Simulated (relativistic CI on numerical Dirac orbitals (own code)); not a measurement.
## What each ingredient does to the levels of Cn III

Base calculation: Dirac-Coulomb-Breit CI, KLI orbitals optimised for each configuration, a model potential for QED, valence Slater integrals scaled by 0.85, P86 correlation energy added to each configuration.

Configuration list (outside the closed core [Rn] 5f14): 6d9 7s, 6d10, 6d8 7s2, 6d9 7p, 6d7 7s2 7p, 6d9 7d, 6d8 7s 7p, 6d8 7s 6f, 6d9 8s, 6d8 7s 8s, 6d7 7s2 6f, 6d9 8p, 6d8 7s 7d, 6d8 7s 8p, 6d9 6f, 6d9 9s, 6d9 8d, 6d8 7s 9s, 6d9 9p, 6d9 7f, 6d8 7s 8d, 6d9 5g, 6d8 7s 9p, 6d9 10s, 6d8 7p 7d, 6d8 7s 7f, 6d9 9d, 6d9 10p, 6d8 7s 10s, 6d8 7s 10p, 6d7 7s2 7d, 6d6 7s2 7p 7d, 6d6 7s2 6f 7d. Double excitations out of closed p, d and f shells are left out; levels of such configurations are missing from the list, as are those of other unlisted configurations, and high levels can miss mixing partners.

Variants: (1) Slater integrals left unscaled; (2) self-excluded LDA correlation estimate; (3) only the first 3 configurations. Shifts of the energy above 6d9 7s 3D_3, in cm⁻¹, for the lowest level and the first level of each name with at least 55 % of one term (blank where a level changes its place among those of its configuration and J or its character, or is not in the variant):

| Level | Base | Δ(1) | Δ(2) | Δ(3) |
| --- | --- | --- | --- | --- |
| 6d9 7s 3D_3 | 0.0 | 0.0 | 0.0 | 0.0 |
| 6d8 7s2 3F_4 | 3170.7 | -494.4 | +153.0 | +209.5 |
| 6d10 1S_0 | 3324.8 | -365.7 | -49.2 | -117.6 |
| 6d9 7s 3D_1 | 24146.9 | +148.2 | +1.8 | +180.0 |
| 6d8 7s2 3F_3 | 25642.9 | -591.7 | +153.9 | +329.4 |
| 6d8 7s2 3P_0 | 26917.1 | +2867.3 | +120.5 | +296.1 |
| 6d8 7s2 3P_1 | 36253.2 | +1273.9 | +154.5 | +390.8 |
| 6d8 7s2 1G_4 | 38321.6 | +1729.1 | +151.7 | +126.6 |
| 6d8 7s2 1S_0 | 76990.3 | +5094.9 | +148.5 | +324.2 |
| 6d8 7s 7p 5G°_6 | 95621.6 | -2223.5 | -20.3 |  |

Correlation outside the listed configurations is missing or only estimated: errors of thousands of cm⁻¹ between configurations and terms are usual at this charge. Rates and lifetimes follow the computed energies and can be off by large factors. The fine structure of a lone outer electron comes out too small, for d and f at times inverted, and misplaced configurations move strength between like terms.

Ionisation energy from the two ground configurations alone: base 34.52 eV; Slater integrals left unscaled 34.34 eV; self-excluded LDA correlation estimate 34.73 eV.

LS names give the leading component of a level, which can be under half, so a name can repeat, a term be missing and a line seem to break the LS rules.

Time and hardware: 4 timed runs behind this took 0.32 to 11 s of wall time each, on one thread of AMD EPYC 9R45 (Zen 5). The hosts were shared with other jobs.
